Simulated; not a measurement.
Program: an electronic-structure code.

The input (input.yaml):

```yaml
crystal:
  periodic: [false, false, false]
  atoms:
    - { symbol: Ge, position_ang: [0.34644, 0.06724, -0.209842] }
    - { symbol: F, position_ang: [0.067341, -0.1661, 1.531316] }
    - { symbol: H, position_ang: [1.884588, -0.029676, -0.372318] }
    - { symbol: H, position_ang: [-0.193566, 1.469484, -0.569527] }
    - { symbol: H, position_ang: [-0.384702, -1.084221, -0.938116] }
    - { symbol: S, position_ang: [-3.219588, 0.107744, 1.112747] }
    - { symbol: H, position_ang: [-3.287193, -1.240707, 0.941036] }
    - { symbol: H, position_ang: [-2.004318, 0.003436, 1.728304] }
basis:
  gaussian: { orbitals: def2-SVP }
hamiltonian:
  xc: pbe
neb:
  order_check: false
  images: 7
  f_tol: 0.03
  max_iterations: 8
  final_atoms:
    - { symbol: Ge, position_ang: [-0.41718184, -0.07861706, -0.51205743] }
    - { symbol: F, position_ang: [-0.33483046, 0.67286237, 2.53230757] }
    - { symbol: H, position_ang: [0.60015341, -0.94726709, 0.25736091] }
    - { symbol: H, position_ang: [-0.07845804, 1.42465671, -0.47835416] }
    - { symbol: H, position_ang: [-0.5753195, -0.57834206, -1.97221556] }
    - { symbol: S, position_ang: [-2.44920342, -0.21756767, 0.51597638] }
    - { symbol: H, position_ang: [-2.36580142, -1.56173705, 0.72746064] }
    - { symbol: H, position_ang: [-1.17035673, 0.41321184, 2.15312166] }
  initial_path:
    images:
      - { positions_ang: [[0.34644, 0.06724, -0.209842], [0.067341, -0.1661, 1.531316], [1.884588, -0.029676, -0.372318], [-0.193566, 1.469484, -0.569527], [-0.384702, -1.084221, -0.938116], [-3.219588, 0.107744, 1.112747], [-3.287193, -1.240707, 0.941036], [-2.004318, 0.003436, 1.728304]] }
      - { positions_ang: [[0.25882312, 0.05304172, -0.15874749], [0.05317181, -0.12479713, 1.65459981], [1.77687366, -0.0153934, -0.41227381], [-0.3326451, 1.41986193, -0.55445729], [-0.46991114, -1.12777742, -0.83447431], [-3.01917413, 0.07645066, 1.03855648], [-3.25809731, -1.15379393, 0.7119048], [-1.80003891, -0.00039242, 1.77849181]] }
      - { positions_ang: [[0.17120625, 0.03884344, -0.10765297], [0.03900262, -0.08349427, 1.77788362], [1.66915932, -0.0011108, -0.45222962], [-0.47172421, 1.37023987, -0.53938758], [-0.55512027, -1.17133385, -0.73083261], [-2.81876027, 0.04515731, 0.96436595], [-3.22900161, -1.06688086, 0.4827736], [-1.59575982, -0.00422084, 1.82867961]] }
      - { positions_ang: [[0.08358937, 0.02464517, -0.05655846], [0.02483343, -0.0421914, 1.90116743], [1.56144497, 0.0131718, -0.49218542], [-0.61080331, 1.3206178, -0.52431787], [-0.64032941, -1.21489027, -0.62719092], [-2.6183464, 0.01386397, 0.89017543], [-3.19990592, -0.9799678, 0.2536424], [-1.39148073, -0.00804927, 1.87886742]] }
      - { positions_ang: [[-0.0040275, 0.01044689, -0.00546394], [0.01066424, -0.00088853, 2.02445124], [1.45373063, 0.0274544, -0.53214123], [-0.74988242, 1.27099573, -0.50924816], [-0.72553854, -1.2584467, -0.52354923], [-2.41793254, -0.01742937, 0.8159849], [-3.17081023, -0.89305473, 0.0245112], [-1.18720164, -0.01187769, 1.92905522]] }
      - { positions_ang: [[-0.10731609, -0.0118191, -0.13211232], [-0.07570943, 0.16754919, 2.15141532], [1.24033633, -0.21622597, -0.3347657], [-0.58202632, 1.30941098, -0.50152466], [-0.68798378, -1.08842054, -0.88571581], [-2.42575026, -0.06746395, 0.74098277], [-2.96955803, -1.06022531, 0.20024856], [-1.18299041, 0.09439469, 1.98507183]] }
      - { positions_ang: [[-0.21060467, -0.03408508, -0.25876069], [-0.16208311, 0.33598692, 2.27837941], [1.02694202, -0.45990634, -0.13739016], [-0.41417023, 1.34782622, -0.49380116], [-0.65042902, -0.91839438, -1.2478824], [-2.43356798, -0.11749852, 0.66598064], [-2.76830582, -1.22739589, 0.37598592], [-1.17877919, 0.20066708, 2.04108844]] }
      - { positions_ang: [[-0.31389325, -0.05635107, -0.38540906], [-0.24845678, 0.50442464, 2.40534349], [0.81354771, -0.70358672, 0.05998537], [-0.24631413, 1.38624146, -0.48607766], [-0.61287426, -0.74836822, -1.61004898], [-2.4413857, -0.16753309, 0.59097851], [-2.56705362, -1.39456647, 0.55172328], [-1.17456796, 0.30693946, 2.09710505]] }
      - { positions_ang: [[-0.41718184, -0.07861706, -0.51205743], [-0.33483046, 0.67286237, 2.53230757], [0.60015341, -0.94726709, 0.25736091], [-0.07845804, 1.42465671, -0.47835416], [-0.5753195, -0.57834206, -1.97221556], [-2.44920342, -0.21756767, 0.51597638], [-2.36580142, -1.56173705, 0.72746064], [-1.17035673, 0.41321184, 2.15312166]] }
  spring: -5.0
```

Launched with:

```bash
$ dft run input.yaml --threads 2 --pin off --max-ram 3072MiB --backend cpu --events-out ev --progress --plain --runs-dir out
```

Question: What does the program answer?

Answer: The program refused the input.

```
Error: invalid value for `neb.spring`: must be finite and > 0; got -5 eV/Å²
```

The PBE/def2-SVP path search behind this (8 atoms in its input) lasted 0.02 s of wall time on 2 threads of Arm Neoverse V2. The host was shared with other jobs. The program was a development build.
